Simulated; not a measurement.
Q: The mean radii <r> (bohr) of the occupied orbitals of an atom or ion are listed with their occupations. Calculated with a radial shooting solver on a logarithmic mesh with Libxc functionals: non-relativistic Kohn-Sham, PBE, spin-unpolarised, spherical densities, point nucleus.

orbital  occ.      <r>
1s          2  0.01399
2s          2  0.05819
2p          6  0.04898
3s          2   0.1431
3p          6   0.1352
3d         10   0.1164
4s          2   0.2970
4p          6   0.2941
4d         10   0.2857
4f         14   0.2646
5s          2   0.5867
5p          6   0.6026
5d         10   0.6419
6s          2    1.266
5f         14   0.7619
6p          6    1.386
6d          5    1.853
7s          2    3.240

Name the element and its charge.

A: Z = 108, hassium, charge +1: Hs+ in [Rn] 5f14 6d5 7s2. The 1s radius gives Z: for a bare nucleus <r> = 1.5/Z, 0.01389 bohr for Z = 108, and screening makes it slightly larger (0.01399 here). The occupations add up to 107, and the charge is Z minus that.

Cost: the run behind this took 0.2 s on one thread (processor not recorded).
